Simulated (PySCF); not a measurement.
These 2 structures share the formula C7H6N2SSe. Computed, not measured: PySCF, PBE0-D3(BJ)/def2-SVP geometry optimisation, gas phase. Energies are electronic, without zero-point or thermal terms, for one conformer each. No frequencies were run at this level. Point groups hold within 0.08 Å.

Question: Rank from lowest to highest electronic energy at this level (kJ/mol).
A. `[CH3:1][S:2][c:3]1[cH:4][cH:5][cH:6][c:7]2[n:8][n:9][se:10][c:11]12` with C1–S2–C3–C4 -1°
B. `[CH3:1][S:2][c:3]1[cH:4][cH:5][cH:6][c:7]2[se:8][n:9][n:10][c:11]12` with C1–S2–C3–C4 179°

Answer: A (0.0), B (6.3).

Neighbours about 10 kJ/mol apart or less (CSc1cccc2nn[se]c12 and CSc1cccc2[se]nnc12) can change places with a better method, another conformer or zero-point energy.

| SMILES | E (Eh) | E rel (kJ/mol) | dipole (D) | point group | A, B, C (MHz) |
| --- | --- | --- | --- | --- | --- |
| CSc1cccc2nn[se]c12 | -3178.03961 | 0.0 | 4.89 | Cs | 1095, 647.7, 408.0 |
| CSc1cccc2[se]nnc12 | -3178.03721 | 6.3 | 1.84 | Cs | 1325, 508.1, 368.1 |

Timing: of two timed runs behind this (PBE0-D3(BJ)/def2-SVP geometry optimisation; inputs of 17 atoms), the shorter took 2.1 min of wall time and the longer 2.7 min, on one thread of AMD EPYC 9R14 or Intel Xeon Platinum 8488C. The hosts were shared with other jobs, which can slow a run.
